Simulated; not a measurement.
Bh I, configuration [Rn] 5f14 6d5 7s2. Method: scalar-relativistic Kohn-Sham, SCAN, spin-polarised, spherical densities, finite nucleus; open shells are filled with parallel spins first (spin-orbit coupling, left out, can overturn this in heavy ions); meta-GGA in the generalised Kohn-Sham scheme; Fermi nuclear charge, rms radius 5.97 fm (estimated from 0.836 A^(1/3) + 0.57 fm); computed with a radial shooting solver on a logarithmic mesh with Libxc functionals.

Radial electron density D(r) = 4 pi r^2 rho(r):

| r (bohr) | D(r) (e/bohr) | spin D(r) |
|---|---|---|
| 0.002062 | 101.6 | -0.0000550 |
| 0.002885 | 129.1 | -0.0000724 |
| 0.004005 | 152.3 | -0.0000965 |
| 0.00556 | 164.2 | -0.000139 |
| 0.007718 | 160.0 | -0.000212 |
| 0.01071 | 145.2 | -0.000249 |
| 0.01499 | 141.9 | 0.000344 |
| 0.02081 | 171.9 | 0.00413 |
| 0.02889 | 214.3 | 0.0188 |
| 0.04011 | 211.4 | 0.0570 |
| 0.05568 | 176.2 | 0.115 |
| 0.07791 | 199.1 | 0.122 |
| 0.1082 | 211.6 | 0.0101 |
| 0.1501 | 151.0 | 0.0135 |
| 0.2084 | 163.2 | 0.213 |
| 0.2916 | 132.3 | 0.0385 |
| 0.4049 | 66.78 | 0.199 |
| 0.562 | 65.44 | 0.425 |
| 0.7802 | 42.89 | -0.121 |
| 1.083 | 22.28 | 1.12 |
| 1.516 | 10.48 | 2.80 |
| 2.104 | 4.496 | 2.43 |
| 2.921 | 1.957 | 1.09 |
| 4.054 | 0.5967 | 0.247 |
| 5.628 | 0.08641 | 0.0203 |
| 7.876 | 0.004362 | 0.000309 |

D(r) has 5 maxima, at r = 0.00602, 0.0336, 0.0967, 0.229, 0.531 bohr, and minima at 0.0133, 0.0594, 0.165, 0.446 bohr, inside which lie 1.78, 10.57, 30.20, 62.92 electrons.

Run time: the calculation behind this needed 0.99 s on one thread (processor not recorded).
